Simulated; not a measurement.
Cu(NCMe)(vinyl) (C4H6CuN), relaxed as a singlet with RKS r2SCAN-D4/def2-SVP, starting from the GFN2-xTB geometry. Force threshold 0.02 eV/Å.

Start:

```tsv
atom	x (Å)	y (Å)	z (Å)
C1	-1.382	-1.439	-0.673
C2	-2.067	-2.535	-1.281
C3	1.914	1.729	0.667
C4	1.941	2.744	1.528
Cu5	0.473	0.506	0.201
N6	-0.929	-0.529	-0.114
H7	-1.402	-3.055	-1.972
H8	-2.935	-2.167	-1.829
H9	-2.399	-3.233	-0.511
H10	2.886	1.596	0.165
H11	1.078	3.028	2.116
H12	2.821	3.355	1.704
```

```csv
step,energy (eV),largest force component (eV/Å),SCF passes
1,-50361.1056,1.935,21
2,-50361.2432,1.173,23
3,-50361.3131,0.498,31
4 (rejected),-50361.2874,0.807,21
5,-50361.3352,0.361,23
6,-50361.3581,0.219,22
7,-50361.3774,0.086,21
8,-50361.3816,0.815,21
9,-50361.3860,0.135,24
10,-50361.3888,0.025,23
11,-50361.3899,0.045,22
12 (rejected),-50361.3896,0.067,23
13,-50361.3902,0.018,24
```

Force components are those of the run's own axes.

End:

```xyz
12

C    -1.224   -1.539   -0.796
C    -2.191   -2.524   -1.228
C     2.042    1.780    0.655
C     1.832    2.748    1.571
Cu    0.782    0.503    0.097
N    -0.444   -0.747   -0.450
H    -1.737   -3.203   -1.966
H    -3.059   -2.029   -1.689
H    -2.539   -3.118   -0.368
H     3.060    1.782    0.223
H     0.870    2.874    2.087
H     2.608    3.473    1.863
```

By distances, no bond broke or formed. The bond that changes most is C3–Cu5, from 1.95 to 1.88 Å (atoms count from 1).

No frequencies were taken in this run, so the end may be a saddle point.

Hardware: 4 threads of Arm Neoverse V1 on a shared host. Wall time 31 s.
